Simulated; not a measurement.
Values are calculated unless marked as measured or tabulated.
Ds I, configuration [Rn] 5f14 6d9 7d1 (a chosen configuration; the ground configuration is not known). Code: a radial shooting solver on a logarithmic mesh with Libxc functionals. Model: Dirac Kohn-Sham, PBEsol, spin-unpolarised, spherical densities, point nucleus; open shells fill j = l - 1/2 first.

Unscreened Slater integrals over Kohn-Sham orbitals (cm^-1). Large and small components are both included. Empty in this configuration: 7d5/2.

integral,value
"F0(7d3/2,7d3/2)",18734
"F2(7d3/2,7d3/2)",10143
"F0(7d3/2,6d5/2)",23979
"F2(7d3/2,6d5/2)",2090.8
"G2(7d3/2,6d5/2)",324.91
"G4(7d3/2,6d5/2)",258.61
"F0(7d3/2,6d3/2)",24012
"F2(7d3/2,6d3/2)",1849.8
"G0(7d3/2,6d3/2)",257.31
"G2(7d3/2,6d3/2)",303.31
"F0(7d3/2,6p3/2)",24124
"F2(7d3/2,6p3/2)",1174.3
"G1(7d3/2,6p3/2)",440.90
"G3(7d3/2,6p3/2)",296.97
"F0(7d3/2,7d5/2)",18510
"F2(7d3/2,7d5/2)",10075
"G2(7d3/2,7d5/2)",10066
"G4(7d3/2,7d5/2)",6673.9
"F0(6d5/2,6d5/2)",102600
"F2(6d5/2,6d5/2)",53593
"F4(6d5/2,6d5/2)",35469
"F0(6d5/2,6d3/2)",106570
"F2(6d5/2,6d3/2)",55580
"G2(6d5/2,6d3/2)",55277
"G4(6d5/2,6d3/2)",36679
"F0(6d5/2,6p3/2)",119790
"F2(6d5/2,6p3/2)",57636
"G1(6d5/2,6p3/2)",65195
"G3(6d5/2,6p3/2)",40720
"F0(6d5/2,7d5/2)",23316
"F2(6d5/2,7d5/2)",1941.3
"F4(6d5/2,7d5/2)",547.08
"G0(6d5/2,7d5/2)",300.67
"G2(6d5/2,7d5/2)",348.53
"G4(6d5/2,7d5/2)",272.09
"F0(6d3/2,6d3/2)",111070
"F2(6d3/2,6d3/2)",58340
"F0(6d3/2,6p3/2)",126530
"F2(6d3/2,6p3/2)",63465
"G1(6d3/2,6p3/2)",75694
"G3(6d3/2,6p3/2)",47218
"F0(6d3/2,7d5/2)",23351
"F2(6d3/2,7d5/2)",1729.8
"G2(6d3/2,7d5/2)",349.42
"G4(6d3/2,7d5/2)",266.83
"F0(6p3/2,6p3/2)",152010
"F2(6p3/2,6p3/2)",83126
"F0(6p3/2,7d5/2)",23470
"F2(6p3/2,7d5/2)",1134.5
"G1(6p3/2,7d5/2)",509.49
"G3(6p3/2,7d5/2)",335.99
"F0(7d5/2,7d5/2)",18300
"F2(7d5/2,7d5/2)",10027
"F4(7d5/2,7d5/2)",6664.7

Cost: the calculation behind this needed 0.34 s on one thread of Arm Neoverse N1. The host was shared, so the time is rough.
